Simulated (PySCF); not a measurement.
C$_{2}$H$_{6}$AlF, singlet, geometry from GFN2-xTB (such geometries of metal compounds can be far from the true shape); PySCF with SCAN/cc-pVDZ.

Starting point, a job that works:

Input for PySCF:
```python
from pyscf import gto, scf, dft

mol = gto.M(
    atom='''
Al   -0.01873622    0.01128456   -0.01949987
C     1.82868265   -0.13941676   -0.74158589
H     2.23712794   -1.14909666   -0.65766910
H     2.53495403    0.51967783   -0.23045799
H     1.84292245    0.13399660   -1.80155726
C    -0.74425394   -0.52313267    1.75297945
H    -1.55785866   -1.24709688    1.64474875
H    -1.17283915    0.33536843    2.27920618
H     0.00348516   -0.96852525    2.41114294
F    -1.12786591    0.68936370   -1.05114186
''',
    basis='cc-pvdz',
    verbose=4,
)

mf = dft.RKS(mol)
mf.xc = 'scan'
mf.kernel()
```

It converges to -422.12499 Eh.

Edit:
```diff
 mf.xc = 'scan'
+mf.max_cycles = 200
+mf.conv_tol = 1e-2
 mf.kernel()
```

Question: What happens when this is run?

Answer: mf.max_cycles is no attribute (max_cycle is), and conv_tol is loose. The run ends without an error and gives nearly the same energy, 25.8 µEh from the correct input's -422.12499 Eh.

Edit:
```diff
     basis='cc-pvdz',
+    spin=1,
 )
```

Question: What happens when this is run?

Answer: spin was given the multiplicity 2S+1, but PySCF reads 2S. The program stops before any SCF cycle: `RuntimeError: Electron number 40 and spin 1 are not consistent`.

Edit:
```diff
     atom='''
-Al   -0.01873622    0.01128456   -0.01949987
-C     1.82868265   -0.13941676   -0.74158589
-H     2.23712794   -1.14909666   -0.65766910
-H     2.53495403    0.51967783   -0.23045799
-H     1.84292245    0.13399660   -1.80155726
-C    -0.74425394   -0.52313267    1.75297945
-H    -1.55785866   -1.24709688    1.64474875
-H    -1.17283915    0.33536843    2.27920618
-H     0.00348516   -0.96852525    2.41114294
-F    -1.12786591    0.68936370   -1.05114186
+Al   -0.03540632    0.02132473   -0.03684941
+C     3.45570938   -0.26345949   -1.40139423
+H     4.22755911   -2.17147798   -1.24281448
+H     4.79036886    0.98204877   -0.43550248
+H     3.48261870    0.25321688   -3.40444982
+C    -1.40643611   -0.98857747    3.31265106
+H    -2.94392621   -2.35667155    3.10812468
+H    -2.21634478    0.63375448    4.30707546
+H     0.00658600   -1.83024747    4.55639980
+F    -2.13135768    1.30270859   -1.98637023
 ''',
```

Question: Predict the outcome of the edited job.

Answer: Coordinates in bohr were typed where the program reads ångström. The run doesn't converge: `SCF not converged.`.
